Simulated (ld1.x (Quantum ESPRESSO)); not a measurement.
**zinc: PAW pseudisation with LDA (PZ), scalar-relativistic reference atom.**

Input for ld1.x (Quantum ESPRESSO) 7.5:

```
&input
   title='Zn', zed=30., rel=1, dft='PZ', iswitch=3,
   config='[Ar] 3d10 4s2 4p0',
   nld=3, rlderiv=2.30, eminld=-3.0, emaxld=5.0, deld=0.02
 /
 &inputp
   pseudotype=3, lpaw=.true., tm=.true., lloc=-1, rcloc=1.50,
   nlcc=.true., new_core_ps=.true., rcore=0.80,
   which_augfun='BESSEL', rmatch_augfun=0.75,
   file_pseudopw='Zn.UPF', file_wfcaegen='ae.wfc', file_wfcncgen='nc.wfc', file_beta='beta', file_chi='chi', file_wfcusgen='us.wfc'
 /
6
4S  1  0   2.00   0.00  1.60  1.90  0.0
4S  1  0   0.00   0.50  1.60  1.90  0.0
4P  2  1   0.00   0.00  1.50  2.10  0.0
4P  2  1   0.00   2.55  1.50  2.10  0.0
3D  3  2  10.00   0.00  1.00  1.20  0.0
3D  3  2   0.00   3.85  1.00  1.20  0.0
 &test
   configts(1)='3d10 4s2 4p0'
 /
```

Command:

```bash
ld1.x < Zn.in > Zn.out
```

Resulting log (shortened: banner, matrices, multipoles, cross overlaps and the repeated all-electron block are left out):

```
Program LD1 v.7.5
     --------------------------- All-electron run ----------------------------

     Zn
     scalar relativistic calculation

     atomic number is 30.00
     dft =PZ   lsd =0 sic =0 latt =0  beta=0.20 tr2=1.0E-14
     Exchange-correlation= PZ
                           (   1   1   0   0   0   0   0)
     mesh =1201 r(mesh) =  99.36527 a.u. xmin = -7.00 dx = 0.01250
     1 Ry =  13.60569312 eV, c = 137.03599908

     n l     nl                  e(Ry)          e(Ha)          e(eV)
     1 0     1S 1( 2.00)      -698.7683      -349.3841     -9507.2266
     2 0     2S 1( 2.00)       -84.9778       -42.4889     -1156.1821
     2 1     2P 1( 6.00)       -73.7532       -36.8766     -1003.4636
     3 0     3S 1( 2.00)        -9.4537        -4.7269      -128.6247
     3 1     3P 1( 6.00)        -6.1195        -3.0598       -83.2607
     3 2     3D 1(10.00)        -0.7660        -0.3830       -10.4220
     4 0     4S 1( 2.00)        -0.4576        -0.2288        -6.2257
     4 1     4P 1( 0.00)        -0.0907        -0.0454        -1.2341

     final scf error:  8.3E-15 reached in  33 iterations

     Etot =   -3586.632149 Ry,   -1793.316075 Ha,  -48798.616369 eV

     Ekin =    3642.289282 Ry,    1821.144641 Ha,   49555.870230 eV
     Encl =   -8648.418389 Ry,   -4324.209195 Ha, -117667.726605 eV
     Eh   =    1557.020800 Ry,     778.510400 Ha,   21184.347187 eV
     Exc  =    -137.523841 Ry,     -68.761921 Ha,   -1871.107181 eV

     normalization and overlap integrals

     s(1S/1S) =  1.000000  <r> =   0.0504  <r2> =    0.0034  r(max) =   0.0329
     s(2S/2S) =  1.000000  <r> =   0.2266  <r2> =    0.0606  r(max) =   0.1894
     s(2P/2P) =  1.000000  <r> =   0.1985  <r2> =    0.0483  r(max) =   0.1513
     s(3S/3S) =  1.000000  <r> =   0.6823  <r2> =    0.5385  r(max) =   0.5908
     s(3P/3P) =  1.000000  <r> =   0.7141  <r2> =    0.6034  r(max) =   0.5908
     s(3D/3D) =  1.000000  <r> =   0.9120  <r2> =    1.1334  r(max) =   0.5620
     s(4S/4S) =  1.000000  <r> =   2.6302  <r2> =    8.1216  r(max) =   2.0882
     s(4P/4P) =  1.000000  <r> =   4.1466  <r2> =   21.1001  r(max) =   3.0383

     ------------------------ End of All-electron run ------------------------

     --------------------- Generating PAW atomic setup --------------------

      Generating local potential from pseudized AE potential:
      Matching radius rcloc =   1.5000

      Local pseudo, rcloc= 1.490 Estimated cut-off energy=    11.16 Ry

      Computing core charge for nlcc:

       r > 0.81 : true rho core
      Core charge pseudized with two Bessel functions
      Integrated core pseudo-charge :  10.45
      Wfc-us  4S rcutus= 1.913  Estimated cut-off energy=    11.85 Ry
      Wfc-us  4S rcutus= 1.913  Estimated cut-off energy=    13.29 Ry
      Wfc-us  4P rcutus= 2.114  Estimated cut-off energy=    16.00 Ry
      Wfc-us  4P rcutus= 2.114  Estimated cut-off energy=    21.35 Ry
      Wfc-us  3D rcutus= 1.190  Estimated cut-off energy=    81.81 Ry
      Wfc-us  3D rcutus= 1.190  Estimated cut-off energy=   148.37 Ry

     Required augmentation: BESSEL   radius:    0.750000
     Suggested rho cutoff for augmentation: 172.50 Ry

     Estimated PAW energy = -238.358391 Ryd

     ------------------- End of pseudopotential generation -------------------

     Computing logarithmic derivative in   2.29348
     Computing logarithmic derivative in   2.29348
     Computing the partial wave expansion
     R is outside the sphere for l=    0 j= 0.00
     R is outside the sphere for l=    0 j= 0.00
     R is outside the sphere for l=    1 j= 0.00
     R is outside the sphere for l=    1 j= 0.00
     R is outside the sphere for l=    2 j= 0.00
     R is outside the sphere for l=    2 j= 0.00

     ---------------------- Testing the pseudopotential ----------------------

     Zn
     scalar relativistic calculation

     atomic number is 30.00   valence charge is 12.00
     dft = SLA  PZ   NOGX NOGC   lsd =0 sic =0 latt =0  beta=0.20 tr2=1.0E-14
     mesh =1201 r(mesh) =  99.36527 xmin = -7.00 dx = 0.01250

     n l     nl             e AE (Ry)        e PS (Ry)    De AE-PS (Ry)
     3 2     3D   1(10.00)       -0.76600       -0.76601        0.00001
     1 0     4S   1( 2.00)       -0.45758       -0.45758        0.00000
     2 1     4P   1( 0.00)       -0.09070       -0.09070        0.00000

     eps = 8.4E-18  iter =  6

     Etot =   -3586.632149 Ry,   -1793.316075 Ha,  -48798.616369 eV
     Etotps =  -238.358382 Ry,    -119.179191 Ha,   -3243.030997 eV

     Ekin =     227.090404 Ry,     113.545202 Ha,    3089.722350 eV
     Encl =    -450.964380 Ry,    -225.482190 Ha,   -6135.682970 eV
     Ehrt =     123.039417 Ry,      61.519708 Ha,    1674.036545 eV
     Ecxc =    -137.523822 Ry,     -68.761911 Ha,   -1871.106921 eV
     (Ecc =     -24.123883 Ry,     -12.061941 Ha,    -328.222146 eV)

     ---------------------- End of pseudopotential test ----------------------
```

Generation and configuration tests took about 2.2 s on one core of a shared server CPU.

Transferability test of the new file with ld1.x, input:

```
&input
   title='Zn', zed=30., rel=1, dft='PZ', iswitch=2,
   config='[Ar] 3d10 4s2 4p0'
 /
 &test
   file_pseudo='Zn.UPF', nconf=10,
   configts(1)='3d10 4s2 4p0',
   configts(2)='3d10 4s1 4p0',
   configts(3)='3d10 4s0 4p0',
   configts(4)='3d9 4s0 4p0',
   configts(5)='3d10 4s0 4p1',
   configts(6)='3d9 4s2 4p0',
   configts(7)='3d10 4s1.5 4p0',
   configts(8)='3d10 4s0 4p2',
   configts(9)='3d10 4s1 4p0', lsdts(9)=1,
   configts(10)='3d9 4s0 4p0', lsdts(10)=1
 /
```

```bash
ld1.x < Zn.test.in > Zn.test.out
```

Pseudopotential blocks of its output, shortened (energy terms left out; the distinct warnings before each block abridged to one line each):

```
     ---------------------- Testing the pseudopotential ----------------------

     n l     nl             e AE (Ry)        e PS (Ry)    De AE-PS (Ry)
     3 2     3D   1(10.00)       -0.76600       -0.76601        0.00001
     1 0     4S   1( 2.00)       -0.45758       -0.45758        0.00000
     2 1     4P   1( 0.00)       -0.09070       -0.09070        0.00000

     eps = 9.1E-18  iter =  6

     Etot =   -3586.632149 Ry,   -1793.316075 Ha,  -48798.616369 eV
     Etotps =  -238.358382 Ry,    -119.179191 Ha,   -3243.030997 eV

     ---------------------- End of pseudopotential test ----------------------

          ---------------------- Testing the pseudopotential ----------------------

     n l     nl             e AE (Ry)        e PS (Ry)    De AE-PS (Ry)
     3 2     3D   1(10.00)       -1.47867       -1.47806       -0.00061
     1 0     4S   1( 1.00)       -1.05453       -1.05450       -0.00003
     2 1     4P   1( 0.00)       -0.58792       -0.58788       -0.00004

     eps = 3.9E-15  iter =  9

     Etot =   -3585.883189 Ry,   -1792.941594 Ha,  -48788.426244 eV
     Etotps =  -237.609348 Ry,    -118.804674 Ha,   -3232.839878 eV
     dEtot_ae =       0.748960 Ry
     dEtot_ps =       0.749033 Ry,   Delta E=      -0.000073 Ry

     ---------------------- End of pseudopotential test ----------------------

          ---------------------- Testing the pseudopotential ----------------------

     n l     nl             e AE (Ry)        e PS (Ry)    De AE-PS (Ry)
     3 2     3D   1(10.00)       -2.29479       -2.29338       -0.00141
     1 0     4S   1( 0.00)       -1.70832       -1.70840        0.00008
     2 1     4P   1( 0.00)       -1.15374       -1.15364       -0.00010

     eps = 2.2E-17  iter = 10

     Etot =   -3584.503714 Ry,   -1792.251857 Ha,  -48769.657528 eV
     Etotps =  -236.229756 Ry,    -118.114878 Ha,   -3214.069562 eV
     dEtot_ae =       2.128436 Ry
     dEtot_ps =       2.128626 Ry,   Delta E=      -0.000191 Ry

     ---------------------- End of pseudopotential test ----------------------

          Warning: n=3, l=2 expected 0 nodes, found 1
     ---------------------- Testing the pseudopotential ----------------------

     n l     nl             e AE (Ry)        e PS (Ry)    De AE-PS (Ry)
     3 2     3D   1( 9.00)       -3.75316       -3.78266        0.02949  !
     1 0     4S   1( 0.00)       -2.62200       -2.62508        0.00308
     2 1     4P   1( 0.00)       -1.95557       -1.95816        0.00258

     eps = 2.0E-16  iter = 10

     Etot =   -3581.498312 Ry,   -1790.749156 Ha,  -48728.766951 eV
     Etotps =  -233.212627 Ry,    -116.606313 Ha,   -3173.019430 eV
     dEtot_ae =       5.133838 Ry
     dEtot_ps =       5.145755 Ry,   Delta E=      -0.011918 Ry

     ---------------------- End of pseudopotential test ----------------------

          ---------------------- Testing the pseudopotential ----------------------

     n l     nl             e AE (Ry)        e PS (Ry)    De AE-PS (Ry)
     3 2     3D   1(10.00)       -1.60833       -1.60752       -0.00081
     1 0     4S   1( 0.00)       -1.13704       -1.13713        0.00009
     2 1     4P   1( 1.00)       -0.65816       -0.65813       -0.00003

     eps = 1.8E-17  iter = 11

     Etot =   -3585.411066 Ry,   -1792.705533 Ha,  -48782.002680 eV
     Etotps =  -237.137137 Ry,    -118.568568 Ha,   -3226.415110 eV
     dEtot_ae =       1.221084 Ry
     dEtot_ps =       1.221245 Ry,   Delta E=      -0.000162 Ry

     ---------------------- End of pseudopotential test ----------------------

          ---------------------- Testing the pseudopotential ----------------------

     n l     nl             e AE (Ry)        e PS (Ry)    De AE-PS (Ry)
     3 2     3D   1( 9.00)       -1.95762       -1.97301        0.01540  !
     1 0     4S   1( 2.00)       -1.19109       -1.19268        0.00160
     2 1     4P   1( 0.00)       -0.67669       -0.67715        0.00047

     eps = 5.9E-15  iter = 13

     Etot =   -3585.294081 Ry,   -1792.647041 Ha,  -48780.411025 eV
     Etotps =  -237.013340 Ry,    -118.506670 Ha,   -3224.730777 eV
     dEtot_ae =       1.338068 Ry
     dEtot_ps =       1.345041 Ry,   Delta E=      -0.006973 Ry

     ---------------------- End of pseudopotential test ----------------------

          ---------------------- Testing the pseudopotential ----------------------

     n l     nl             e AE (Ry)        e PS (Ry)    De AE-PS (Ry)
     3 2     3D   1(10.00)       -1.10705       -1.10677       -0.00028
     1 0     4S   1( 1.50)       -0.74555       -0.74555       -0.00000
     2 1     4P   1( 0.00)       -0.32517       -0.32516       -0.00000

     eps = 3.9E-15  iter =  9

     Etot =   -3586.332408 Ry,   -1793.166204 Ha,  -48794.538186 eV
     Etotps =  -238.058604 Ry,    -119.029302 Ha,   -3238.952306 eV
     dEtot_ae =       0.299741 Ry
     dEtot_ps =       0.299778 Ry,   Delta E=      -0.000037 Ry

     ---------------------- End of pseudopotential test ----------------------

          ---------------------- Testing the pseudopotential ----------------------

     n l     nl             e AE (Ry)        e PS (Ry)    De AE-PS (Ry)
     3 2     3D   1(10.00)       -1.05773       -1.05731       -0.00042
     1 0     4S   1( 0.00)       -0.64255       -0.64265        0.00009
     2 1     4P   1( 2.00)       -0.22041       -0.22041       -0.00000

     eps = 6.0E-15  iter = 14

     Etot =   -3585.841724 Ry,   -1792.920862 Ha,  -48787.862086 eV
     Etotps =  -237.567821 Ry,    -118.783911 Ha,   -3232.274875 eV
     dEtot_ae =       0.790425 Ry
     dEtot_ps =       0.790560 Ry,   Delta E=      -0.000135 Ry

     ---------------------- End of pseudopotential test ----------------------

          ---------------------- Testing the pseudopotential ----------------------

     n l     nl             e AE (Ry)        e PS (Ry)    De AE-PS (Ry)
     3 2     3D   1( 5.00)       -1.48160       -1.48108       -0.00053
     1 0     4S   1( 1.00)       -1.08507       -1.08504       -0.00004
     2 1     4P   1( 0.00)       -0.61408       -0.61404       -0.00004
     3 2     3D   2( 5.00)       -1.46749       -1.46682       -0.00067
     1 0     4S   2( 0.00)       -1.00933       -1.00932       -0.00001
     2 1     4P   2( 0.00)       -0.54694       -0.54692       -0.00002

     eps = 1.9E-15  iter = 13

     Etot =   -3585.901422 Ry,   -1792.950711 Ha,  -48788.674322 eV
     Etotps =  -237.627582 Ry,    -118.813791 Ha,   -3233.087961 eV
     dEtot_ae =       0.730727 Ry
     dEtot_ps =       0.730800 Ry,   Delta E=      -0.000073 Ry

     ---------------------- End of pseudopotential test ----------------------

          ---------------------- Testing the pseudopotential ----------------------

     n l     nl             e AE (Ry)        e PS (Ry)    De AE-PS (Ry)
     3 2     3D   1( 5.00)       -3.79130       -3.82068        0.02937  !
     1 0     4S   1( 0.00)       -2.63245       -2.63565        0.00320
     2 1     4P   1( 0.00)       -1.96320       -1.96592        0.00272
     3 2     3D   2( 4.00)       -3.71136       -3.74069        0.02933  !
     1 0     4S   2( 0.00)       -2.61059       -2.61356        0.00297
     2 1     4P   2( 0.00)       -1.94721       -1.94966        0.00244

     eps = 8.4E-15  iter = 12

     Etot =   -3581.518294 Ry,   -1790.759147 Ha,  -48729.038816 eV
     Etotps =  -233.232624 Ry,    -116.616312 Ha,   -3173.291503 eV
     dEtot_ae =       5.113856 Ry
     dEtot_ps =       5.125758 Ry,   Delta E=      -0.011902 Ry

     ---------------------- End of pseudopotential test ----------------------
```
